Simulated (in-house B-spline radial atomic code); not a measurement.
Ionisation energies with and without relativity, with size and susceptibility from the Dirac run. Dirac energy differences include first-order Breit, QED and recoil terms. NIST's values go from ground level to ground level; the uncertainty of those that are theory runs from under 0.1 % in few-electron ions to several per cent in heavy many-electron ones. Computed with an all-electron radial atomic-structure program (B-spline basis): non-relativistic Hartree-Fock and Dirac-Hartree-Fock, averages of the configuration (point nuclei without relativity, finite nuclei with it).

For ions that NIST doesn't list, the configuration is carried over from the isoelectronic series.

```
ion           configuration     configuration after  ionisation non-relativistic (eV)  ionisation Dirac Breit and QED (eV)  tabulated value (eV)  tabulated kind  radius at density 0.001 (bohr)  diamagnetic susceptibility (10⁻⁶ cm³/mol)
 Cr            [Ar] 3d5 4s1                [Ar] 3d5                             5.552                                5.630               6.76651        measured                           4.451                                    -31.336
 Fe            [Ar] 3d6 4s2            [Ar] 3d6 4s1                             6.791                                6.878              7.902468        measured                           4.573                                    -32.173
 Zn           [Ar] 3d10 4s2           [Ar] 3d10 4s1                             7.635                                7.786              9.394197        measured                           4.313                                    -27.234
 Nb            [Kr] 4d4 5s1                [Kr] 4d4                             5.176                                5.420               6.75885        measured                            4.82                                    -48.096
 Sn       [Kr] 4d10 5s2 5p2       [Kr] 4d10 5s2 5p1                             6.418                                6.366              7.343918        measured                           4.786                                    -49.247
 Hg      [Xe] 4f14 5d10 6s2      [Xe] 4f14 5d10 6s1                             6.830                                8.514               10.4375        measured                           4.381                                    -49.244
 Pa        [Rn] 5f2 6d1 7s2            [Rn] 5f2 7s2                             6.311                                4.491                  5.89  semi-empirical                           5.511                                    -88.317
 Pu            [Rn] 5f6 7s2            [Rn] 5f6 7s1                             4.207                                4.932               6.02576        measured                           5.328                                    -81.764
 Fl  [Rn] 5f14 6d10 7s2 7p2  [Rn] 5f14 6d10 7s2 7p1                             5.887                                6.228                     -               -                           4.819                                     -74.59
 Og  [Rn] 5f14 6d10 7s2 7p6  [Rn] 5f14 6d10 7s2 7p5                            10.155                               11.470                     -               -                           4.864                                    -78.268
```

Cost: 40 timed runs behind this needed 0.05 to 3.4 s of wall time each (median 0.76 s), on one thread (processor not recorded).
